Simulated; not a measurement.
Reactions of C₂H₉GaSi, SMILES `C[SiH2][CH2][GaH2]`.

Isolated molecules relaxed with PBE0-D4/def2-TZVP; ΔE leaves out vibrations. CCSD(T)/CBS adds triple-zeta CCSD(T) − MP2 to the extrapolated MP2 energy (def2 sets, frozen cores). This one scheme is used for every species. DFT in def2-TZVPP. B3LYP here is the variant with VWN-RPA as its local correlation; programs differ in this. Elements past krypton have def2 core potentials. For Ga, Ge, Te outer-core shells are correlated without core-valence functions, which leaves a few kJ/mol of doubt a bond. Scalar relativity is left out up to krypton. One conformer a species, not always the lowest.

| reaction | CCSD/CBS(def2) (eV) | ωB97X-V (eV) | MP2/CBS(def2) (eV) | B3LYP-D4 (eV) |
| --- | --- | --- | --- | --- |
| `C[SiH2][CH2][GaH2]` + `NB1CS1` → `[GaH2][NH]B1CS1` + `C[SiH2]C` | -0.56 | -0.56 | -0.56 | -0.58 |
| `C[SiH2][CH2][GaH2]` + `C=C1CC1` → `CC=C1CC1` + `[SiH3][CH2][GaH2]` | 0.35 | 0.32 | 0.35 | 0.33 |
| `C[SiH2][CH2][GaH2]` + GeH₄ → `C[SiH2][CH2][GeH3]` + `[GaH3]` | 0.16 | 0.13 | 0.17 | 0.15 |
| `C[SiH2][CH2][GaH2]` + `[SiH3][TeH]` → `C[SiH2][Te][SiH3]` + `[CH3][GaH2]` | -0.59 | -0.57 | -0.69 | -0.60 |
| `C[SiH2][CH2][GaH2]` + H₂S → `S[SiH2][CH2][GaH2]` + CH₄ | -0.68 | -0.68 | -0.74 | -0.71 |
| `C[SiH2][CH2][GaH2]` + `BN[SiH](C)C` → `BN([SiH2]C)[SiH](C)C` + `[CH3][GaH2]` | -0.38 | -0.39 | -0.40 | -0.41 |
| `C[SiH2][CH2][GaH2]` + SiH₄ → `[SiH3][SiH2][CH2][GaH2]` + CH₄ | -0.05 | -0.06 | -0.02 | -0.10 |
| `C[SiH2][CH2][GaH2]` + `O[SiH3]` → `[SiH3][O][GaH2]` + `C[SiH2]C` | -0.86 | -0.92 | -0.83 | -0.93 |
| `C[SiH2][CH2][GaH2]` + `C#N` → `C[SiH2]C#N` + `[CH3][GaH2]` | -0.35 | -0.39 | -0.34 | -0.39 |
| `C[SiH2][CH2][GaH2]` + `B[NH][AlH2]` → `C[SiH2]B[NH][AlH2]` + `[CH3][GaH2]` | 0.47 | 0.42 | 0.54 | 0.40 |

(1) Give the CCSD(T)/CBS values in the same order. (Best estimate.)

Largest T1 diagnostic: 0.014, for `C#N`.

Answers

(1) The calculation gave: -0.56, 0.35, 0.17, -0.60, -0.69, -0.38, -0.06, -0.84, -0.34, 0.46 eV.

Wall-clock times of runs on species here (3 to 21 atoms): PBE0-D4/def2-TZVPP single point (26 runs), 0.25 to 9 s each on 2 to 4 threads, plus one NVIDIA H100 GPU for 2 of the runs; PBE0-D4/def2-TZVP vibrational analysis (21 runs), 1.7 s to 3.8 min each on 2 to 4 threads, plus one NVIDIA H100 GPU for one of the runs. They ran on various AMD EPYC, Arm Neoverse and Intel Xeon processors (where recorded). Some hosts and some GPUs were shared, and the program was a development build.
